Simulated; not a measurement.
The einsteinium ion Es86+, 13 electrons, occupied as [Ne] 3s2 3p1 (the NIST ground configuration). All-electron calculation, Dirac Kohn-Sham, exchange-only PBE, spin-unpolarised, spherical densities, finite nucleus; open shells fill j = l - 1/2 first; Fermi nuclear charge, rms radius 5.85 fm (estimated from 0.836 A^(1/3) + 0.57 fm). Program: a radial shooting solver on a logarithmic mesh with Libxc functionals.

Spin-orbit splittings of the eigenvalues, e(l+1/2) - e(l-1/2), with zeta = 2 splitting/(2l+1) and mean radii in bohr:

[
 {"shell": "2p", "occ.": "6", "splitting (eV)": "5689", "zeta (eV)": "3792", "<r> j=l-1/2": "0.03977", "<r> j=l+1/2": "0.05065"},
 {"shell": "3p", "occ.": "1", "splitting (eV)": "1572", "zeta (eV)": "1048", "<r> j=l-1/2": "0.1138", "<r> j=l+1/2": "0.1301"},
 {"shell": "3d", "occ.": "0", "splitting (eV)": "331.5", "zeta (eV)": "132.6", "<r> j=l-1/2": "0.1100", "<r> j=l+1/2": "0.1148"}
]

The calculation behind this took 0.06 s (wall time) on one thread (processor not recorded).
